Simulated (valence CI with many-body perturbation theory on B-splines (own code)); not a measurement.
E1 line list for Bk XCIII

Level of theory: valence CI with perturbative core correlation (CI+MBPT): three valence electrons over a frozen Dirac-Fock core [He], radial functions for each j: 11 s, 11 p, 10 d, 8 f, 5 g, 2 h, with the one-electron correlation potential Σ1, the two-electron term Σ2, the three-electron term Σ3, Breit, model QED; selected CI, second order for the rest, scaled by the run's own slope (own B-spline code, finite nucleus).

No measured spectrum was set against this ion. As an estimate, large intervals hold to a few tenths of a per cent, small ones and those within an open d or f shell to about a per cent.

Lines 101 to 150 of 559 in falling wavelength, among levels below 32501 eV, chosen from the strongest by gf and those to the six lowest levels. Wavelengths and rates use the calculated energies. Electric multipoles are in the length gauge, E1 and E2 with the static RPA response of the core. Weak lines are less certain than strong ones. Lines between different terms over intervals too small for the method are left out, as are lines whose strength nearly cancels. The highest levels of a list are the least certain.

Levels are named by their leading jj configuration (3d3/2^4 stands for four electrons in 3d with j = 3/2), which in mixed levels can hold well under half, so a name can repeat and another be missing. Letters in brackets count levels of one name in rising energy.

```
λ vac (nm)                          Upper                       Lower   A (s⁻¹)  log gf  Branch %
    0.7454  (2p1/2 2p3/2 3d3/2) J=3/2 [a]   (2p1/2 2p3/2 3p1/2) J=1/2  9.32e+12   -0.51       0.4
    0.7447     (2s 2p3/2 3d3/2) J=1/2 [b]      (2s 2p3/2 3p1/2) J=1/2  1.45e+13   -0.62       0.2
    0.7440  (2p1/2 2p3/2 3p3/2) J=1/2 [a]      (2p1/2 2p3/2 3s) J=1/2  1.50e+13   -0.60       1.2
    0.7435     (2s 2p3/2 3p3/2) J=3/2 [a]     (2s 2p3/2 3s) J=3/2 [a]  1.92e+13   -0.20       1.9
    0.7433     (2s 2p1/2 3p3/2) J=3/2 [b]     (2s 2p1/2 3s) J=1/2 [b]  1.29e+13   -0.37       1.4
    0.7421      (2p1/2 2p3/2 3p3/2) J=7/2      (2p1/2 2p3/2 3s) J=5/2  2.26e+13    0.17       1.6
    0.7415         (2s 2p1/2 3p3/2) J=1/2     (2s 2p1/2 3s) J=1/2 [b]  1.97e+13   -0.49       1.3
    0.7409         (2s 2p1/2 3d5/2) J=3/2          (2p1/2^2 3s) J=1/2  1.08e+13   -0.45       0.3
    0.7397  (2p1/2 2p3/2 3d3/2) J=1/2 [a]   (2p1/2 2p3/2 3p1/2) J=1/2  1.53e+13   -0.60       1.1
    0.7394  (2p1/2 2p3/2 3p3/2) J=5/2 [a]  (2p1/2 2p3/2 3s) J=3/2 [a]  2.39e+13    0.07       1.8
    0.7383     (2s 2p3/2 3p3/2) J=5/2 [b]     (2s 2p3/2 3s) J=3/2 [b]  2.30e+13    0.05       2.5
    0.7372  (2p1/2 2p3/2 3d3/2) J=5/2 [b]   (2p1/2 2p3/2 3p1/2) J=5/2  5.48e+12   -0.57       0.1
    0.7371     (2s 2p1/2 3d3/2) J=3/2 [b]      (2s 2p1/2 3p1/2) J=3/2  7.34e+12   -0.62       0.1
    0.7321         (2s 2p3/2 3p3/2) J=7/2         (2s 2p3/2 3s) J=5/2  2.56e+13    0.22      57.7
    0.7316     (2s 2p3/2 3p3/2) J=5/2 [a]     (2s 2p3/2 3s) J=3/2 [a]  1.08e+13   -0.28       1.2
    0.7304  (2p1/2 2p3/2 3p3/2) J=3/2 [b]  (2p1/2 2p3/2 3s) J=3/2 [b]  7.66e+12   -0.61       0.5
    0.7287     (2s 2p3/2 3p3/2) J=1/2 [a]     (2s 2p3/2 3s) J=3/2 [a]  1.88e+13   -0.52       1.2
    0.7261     (2s 2p3/2 3p3/2) J=3/2 [b]     (2s 2p3/2 3s) J=3/2 [b]  1.18e+13   -0.43       1.4
    0.7250  (2p1/2 2p3/2 3p3/2) J=3/2 [b]      (2p1/2 2p3/2 3s) J=1/2  6.32e+12   -0.70       0.4
    0.7250     (2s 2p1/2 3p3/2) J=3/2 [a]     (2s 2p1/2 3s) J=1/2 [a]  2.42e+13   -0.12       5.6
    0.7248  (2p1/2 2p3/2 3p3/2) J=5/2 [b]  (2p1/2 2p3/2 3s) J=3/2 [b]  1.06e+13   -0.30       0.6
    0.7245             (2s^2 3p3/2) J=3/2             (2s^2 3s) J=1/2  2.65e+13   -0.08      40.6
    0.7242         (2s 2p1/2 3p3/2) J=5/2         (2s 2p1/2 3s) J=3/2  2.61e+13    0.09      27.6
    0.7239          (2p1/2^2 3p3/2) J=3/2          (2p1/2^2 3s) J=1/2  1.48e+13   -0.33       0.6
    0.7202     (2s 2p1/2 3p3/2) J=3/2 [b]         (2s 2p1/2 3s) J=3/2  1.21e+13   -0.42       1.3
    0.7202     (2s 2p3/2 3p3/2) J=3/2 [b]         (2s 2p3/2 3s) J=1/2  1.50e+13   -0.33       1.7
    0.7196  (2p1/2 2p3/2 3p3/2) J=5/2 [b]      (2p1/2 2p3/2 3s) J=5/2  1.08e+13   -0.30       0.7
    0.7187  (2p1/2 2p3/2 3p3/2) J=3/2 [b]  (2p1/2 2p3/2 3s) J=3/2 [a]  7.71e+12   -0.62       0.5
    0.7164     (2s 2p3/2 3p3/2) J=1/2 [b]         (2s 2p3/2 3s) J=1/2  2.13e+13   -0.48       8.3
    0.7134     (2s 2p3/2 3p3/2) J=5/2 [a]         (2s 2p3/2 3s) J=5/2  1.48e+13   -0.17       1.6
    0.5097          (2p1/2^2 5p1/2) J=1/2       (2p1/2^2 4d3/2) J=3/2  4.44e+13   -0.46       6.1
    0.5095            (2s 2p1/2 5s) J=3/2  (2s 2p1/2 4p3/2) J=3/2 [b]  1.83e+13   -0.54       4.1
    0.5094     (2s 2p1/2 5p1/2) J=1/2 [a]  (2s 2p1/2 4d3/2) J=3/2 [a]  4.43e+13   -0.46       8.2
    0.5094         (2s 2p1/2 5p1/2) J=3/2      (2s 2p1/2 4d3/2) J=5/2  3.25e+13   -0.30       3.8
    0.5093            (2s 2p1/2 5s) J=3/2      (2s 2p1/2 4p3/2) J=5/2  6.19e+13   -0.02      13.8
    0.5093             (2s^2 5p1/2) J=1/2          (2s^2 4d3/2) J=3/2  4.48e+13   -0.46      13.6
    0.5092             (2p1/2^2 5s) J=1/2       (2p1/2^2 4p3/2) J=3/2  8.53e+13   -0.18      20.0
    0.5090     (2s 2p1/2 5p1/2) J=1/2 [b]  (2s 2p1/2 4d3/2) J=3/2 [b]  2.45e+13   -0.72       5.5
    0.5089        (2s 2p1/2 5s) J=1/2 [a]  (2s 2p1/2 4p3/2) J=3/2 [a]  8.57e+13   -0.18      19.0
    0.5085        (2s 2p1/2 5s) J=1/2 [b]      (2s 2p1/2 4p3/2) J=1/2  3.76e+13   -0.54       8.6
    0.5084                (2s^2 5s) J=1/2          (2s^2 4p3/2) J=3/2  8.59e+13   -0.18      18.0
    0.5081        (2s 2p1/2 5s) J=1/2 [b]  (2s 2p1/2 4p3/2) J=3/2 [b]  4.80e+13   -0.43      11.0
    0.4766     (2s 2p1/2 5p3/2) J=3/2 [b]  (2s 2p1/2 4d5/2) J=5/2 [b]  1.71e+13   -0.63       4.1
    0.4766          (2p1/2^2 5p3/2) J=3/2       (2p1/2^2 4d5/2) J=5/2  2.02e+13   -0.56       4.5
    0.4763     (2s 2p1/2 5p3/2) J=3/2 [a]  (2s 2p1/2 4d5/2) J=5/2 [a]  2.01e+13   -0.56       6.8
    0.4759             (2s^2 5p3/2) J=3/2          (2s^2 4d5/2) J=5/2  1.91e+13   -0.59      11.7
    0.4759         (2s 2p1/2 5p3/2) J=5/2      (2s 2p1/2 4d5/2) J=7/2  1.79e+13   -0.44      12.3
    0.4673             (2s^2 5g7/2) J=7/2          (2s^2 4f7/2) J=7/2  1.06e+13   -0.56       3.2
    0.4670     (2s 2p1/2 5g7/2) J=7/2 [a]  (2s 2p1/2 4f7/2) J=7/2 [a]  1.06e+13   -0.56       3.2
    0.4669     (2s 2p1/2 5g7/2) J=7/2 [b]  (2s 2p1/2 4f7/2) J=7/2 [b]  8.98e+12   -0.63       2.7
```

Time and hardware: the calculation behind this took 1.8 min of wall time on one thread of Intel Xeon Platinum 8259CL (Skylake/Cascade Lake). The host was shared with other jobs.
